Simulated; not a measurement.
Values are calculated unless marked as measured or tabulated.
Cd4+, 44 electrons, occupied as [Kr] 4d6 4f2 (not the ground configuration).

Level of theory: scalar-relativistic Kohn-Sham, PBE, spin-unpolarised, spherical densities, point nucleus (a radial shooting solver on a logarithmic mesh with Libxc functionals).

Energy parts (eV):
part                       energy
total                 -152024.212
kinetic                158208.515
electron-nucleus      -364606.916
Hartree                 58501.805
exchange-correlation    -4127.616

Orbitals (lengths in bohr, moments of r in powers of bohr):
| orbital | occ. | eigenvalue (eV) | <r^2> |
|---|---|---|---|
| 1s | 2 | -26598.49 | 0.001250 |
| 2s | 2 | -4011.122 | 0.02043 |
| 2p | 6 | -3606.618 | 0.01611 |
| 3s | 2 | -805.0574 | 0.1466 |
| 3p | 6 | -672.3701 | 0.1477 |
| 3d | 10 | -464.9947 | 0.1327 |
| 4s | 2 | -172.4619 | 0.8395 |
| 4p | 6 | -132.4283 | 0.9808 |
| 4d | 6 | -73.4511 | 1.416 |
| 5s | 0 | -49.3839 | 4.648 |
| 5p | 0 | -39.3174 | 5.998 |
| 4f | 2 | -22.7184 | 6.283 |

The highest occupied level is 4f at -22.718 eV. The configuration is held as typed, so some empty levels lie below it. Summed over all electrons, <r^2> = 31.27 bohr^2, which gives a Langevin (diamagnetic) susceptibility term of -24.8 x 10^-6 cm^3/mol. The density falls to 0.001 e/bohr^3 at r = 3.94 bohr.

Timing: the run behind this needed 0.17 s of wall time on one thread (processor not recorded).
